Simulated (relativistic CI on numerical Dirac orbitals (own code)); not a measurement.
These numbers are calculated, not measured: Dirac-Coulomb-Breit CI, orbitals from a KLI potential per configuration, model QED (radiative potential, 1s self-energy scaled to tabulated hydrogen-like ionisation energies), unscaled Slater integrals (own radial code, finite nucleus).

CI space (outside the closed core [Ne]): 3s²3p², 3s²3p3d, 3s3p³, 3s²3d², 3p⁴, 3s3p²3d, 3p²3d², 3s3p3d², 3p³3d, 3s²3d4s, 3s²3d4p, 3s²3p4s, 3s3p3d4s, 3s²3p4p, 3p³4s, 3s3p3d4p, 3s²3p4d, 3s²3p4f, 3p³4p, 3s3p²4s, 3p²3d4s, 3s3p²4p, 3p²3d4p, 3s3p²4d, 3s3p²4f, 3s²4s², 3s²3p5s, 3s²4s4p, 3s²3p5p, 3s²3p5d, 3s²4p², 3s²3p5f, 3s²3p5g, 3s3p4s², 3s3p4s4p, 3s3p²5s. Levels of other configurations are missing.

At this charge energies of transitions that change n are usually good to better than 1 %, and those within a shell (Δn = 0) to a few per cent.

Outline of the computed level scheme of Lr XC. Lowest level of each configuration: 3s²3p² ³P0 at 0.00 eV; 3s3p³ ³P°2 at 2165.39 eV; 3s²3p3d ³F°2 at 2201.34 eV; 3s3p²3d ³D1 at 2507.44 eV; 3p⁴ ³P2 at 4380.72 eV; 3s²3d² ³F2 at 4464.89 eV.

Some strong electric-dipole decays among the lowest 45 levels: 3s²3d² ³F2 → 3s²3p3d ³D°1 (1.4e+14 s⁻¹); 3s²3p3d ³D°1 → 3s²3p² ³P0 (1.3e+14 s⁻¹); 3s3p²3d ³D1 → 3s3p³ ¹P°1 (1.2e+14 s⁻¹); 3s²3p3d ³P°1 → 3s²3p² ³P1 (1.1e+14 s⁻¹); 3s3p³ ¹D°2 → 3s²3p² ¹D2 (1.1e+14 s⁻¹); 3s²3p3d ³P°0 → 3s²3p² ³P1 (8.8e+13 s⁻¹); 3s²3d² ³P0 → 3s3p³ ¹P°1 (8.4e+13 s⁻¹); 3s3p²3d ³D2 → 3s3p³ ³P°2 (6.8e+13 s⁻¹).

LS names give the leading component of a level, which can be under half, so a name can repeat, a term be missing and a line seem to break the LS rules.

The calculation behind this took 3.1 s (wall time) on one thread (processor not recorded).
